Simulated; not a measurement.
Basis sets compared for Ru(C5H4Me)(CO)2(COMe) (C₁₀H₁₀O₃Ru). The state is a singlet with charge 0. Geometry PBE-D4/def2-SVP. The program on 2 threads of AMD EPYC 7R13 on a shared host and a share (18 GiB) of an NVIDIA H100 80GB HBM3; times are rough, and most runs start from earlier orbitals.

Cartesian coordinates in Å:
```
Ru 0.190 0.381 0.285
C -0.609 0.035 -1.887
C -1.947 0.458 -2.414
C 0.614 0.769 -1.954
C 1.678 -0.044 -1.403
C 1.111 -1.294 -1.011
C -0.297 -1.240 -1.263
H -2.773 0.068 -1.787
H -2.099 0.070 -3.443
H -2.037 1.560 -2.453
H 0.727 1.778 -2.370
H 2.735 0.236 -1.324
H 1.652 -2.120 -0.537
H -1.015 -2.049 -1.081
C -1.459 0.512 1.119
O -2.539 0.601 1.556
C 0.756 1.989 1.035
O 1.097 3.013 1.477
C 1.133 -0.523 1.922
C 0.352 -0.796 3.196
O 2.304 -0.833 1.822
H 1.008 -1.262 3.958
H -0.073 0.152 3.585
H -0.507 -1.462 2.975
```

In the def2 sets Ru takes a core potential, while STO-3G treats all electrons; there is no spin–orbit coupling. Single mean-field runs in def2-TZVP are fitted with def2-universal-jkfit.

STO-3G and 6-31G are all-electron sets without relativity, so their totals don't compare with the def2 sets.

Binding counts from free atoms (Ru quintet, C triplet, H doublet, O triplet) in the same basis, without a counterpoise term.

```tsv
level	functions	energy (Eh)	HOMO (eV)	LUMO (eV)	binding per atom (eV)	wall time
HF/STO-3G	102	-4999.1245	-5.42	6.41	–	1.9 s
PBE-D4/def2-SVP	263	-706.6580	-4.83	-1.85	5.24	3.3 s
PBE0-D4/def2-SVP	263	-706.6121	-5.96	-0.94	5.05	2.2 s
```

(1) Estimate the rows for HF/def2-TZVP (with forces), PBE-D4/def2-TZVP (with forces), PBE0-D4/def2-TZVP.

## Answers

(1) 
| level | functions | energy (Eh) | HOMO (eV) | LUMO (eV) | binding per atom (eV) | wall time |
| --- | --- | --- | --- | --- | --- | --- |
| HF/def2-TZVP (with forces) | 503 | -703.4531 | -8.38 | 2.38 | 3.36 | 3.5 s |
| PBE-D4/def2-TZVP (with forces) | 503 | -707.3642 | -4.97 | -1.98 | 5.17 | 4.5 s |
| PBE0-D4/def2-TZVP | 503 | -707.3143 | -6.03 | -1.02 | 4.99 | 2.8 s |
